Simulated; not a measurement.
Consider the ligand exchange at a B–C bond: `BCSBO` + `[NH2][Al]([F])[SH]` → `B[NH][Al]([F])[SH]` + `CSBO`.

Program: an electronic-structure code. Geometries: PBE0-D4/def2-TZVP. ΔE: electronic, gas phase. CCSD(T)/CBS adds triple-zeta CCSD(T) − MP2 to the extrapolated MP2 energy (def2 sets, frozen cores). DFT in def2-TZVPP. B3LYP here is the variant with VWN-RPA as its local correlation; programs differ in this. One conformer a species, not always the lowest. Close contacts that the SMILES don't draw, and that count in the energies: S···B 2.14 Å in `BCSBO`; H···Al 2.02 Å in `B[NH][Al]([F])[SH]`.

`BCSBO`:

Z-matrix (Å, degrees):
```
B
S 1 2.144
C 1 1.549 2 57.4
H 1 1.194 2 107.0 3 114.8
H 1 1.199 2 109.2 3 -113.9
B 2 1.836 1 98.1 3 101.4
H 3 1.088 1 123.3 2 -106.9
H 3 1.087 1 119.5 2 102.4
O 6 1.340 2 125.1 1 -35.3
H 6 1.193 2 115.2 1 145.5
H 9 0.965 6 114.3 2 9.5
```

`[NH2][Al]([F])[SH]`:

```xyz
7

N     1.434    0.155    0.252
Al   -0.313    0.036    0.211
F    -1.177    0.337    1.583
S    -1.382   -0.499   -1.602
H     1.969    0.400    1.068
H     2.040   -0.012   -0.534
H    -2.570   -0.415   -0.978
```

`B[NH][Al]([F])[SH]`:

```xyz
9

B     1.007   -0.958    0.191
N     0.178   -0.275    1.054
Al   -0.192    0.984   -0.176
F     0.726    2.347   -0.271
S    -2.026    1.008   -1.340
H     1.647   -1.951    0.346
H     1.059   -0.410   -0.931
H     0.001   -0.548    2.005
H    -2.401   -0.198   -0.880
```

`CSBO`:

Z-matrix (Å, degrees):
```
C
S 1 1.810
H 1 1.089 2 110.2
H 1 1.089 2 109.3 3 120.3
H 1 1.089 2 109.3 3 -120.3
B 2 1.792 1 102.3 3 0.2
O 6 1.356 2 117.9 1 180.0
H 6 1.201 2 120.0 1 -0.0
H 7 0.959 6 113.0 2 -180.0
```

| level | ΔE (kcal/mol) |
| --- | --- |
| r2SCAN-D4 | -21.7 |
| B3LYP-D4 | -22.6 |
| MP2/def2-TZVPP | -20.8 |
| SCS-MP2/def2-TZVPP | -22.4 |

Problem. What does CCSD(T)/CBS give? (Best estimate.)

Solution. Computed: -22.0 kcal/mol. The listed levels differ from it by 0.3, -0.6, 1.2, -0.4 kcal/mol.

Largest T1 diagnostic among the species: 0.014.

In def2-TZVPP, CCSD(T) changes the Hartree–Fock value by +4.6 kcal/mol (the triples alone add +0.8 kcal/mol) and MP2 changes it by +6.1 kcal/mol. The D4 term adds +1.0 kcal/mol with B3LYP and +0.5 kcal/mol with PBE0; it sums over pairs of atoms, weighted by their polarisabilities, and B3LYP, whose exchange is more repulsive, gets the larger term. From PBE to PBE0 (25 % exact exchange), in def2-TZVPP and without D4, ΔE moves by −0.8 kcal/mol.

CCSD(T)/CBS has its own doubt, a few kJ/mol and more with outer-core shells, so smaller differences from it don't rank the levels.

Wall-clock times of runs on species here (7 to 11 atoms): PBE0-D4/def2-TZVPP single point (4 runs), 2.1 to 3.9 s each; B3LYP-D4/def2-TZVPP single point (4 runs), 3.4 to 5.5 s each; r2SCAN-D4/def2-TZVPP single point (4 runs), 3.8 to 5 s each; PBE0-D4/def2-TZVP relaxation (4 runs), 25 to 72 s each; CCSD(T)/def2-TZVPP single point (4 runs), 54 to 90 s each; PBE0-D4/def2-TZVP vibrational analysis (3 runs), 86 s to 2.2 min each. They ran on 2 to 4 threads of Arm Neoverse V2 or Intel Xeon Platinum 8488C (where recorded). Some hosts were shared with other jobs. The program was a development build.
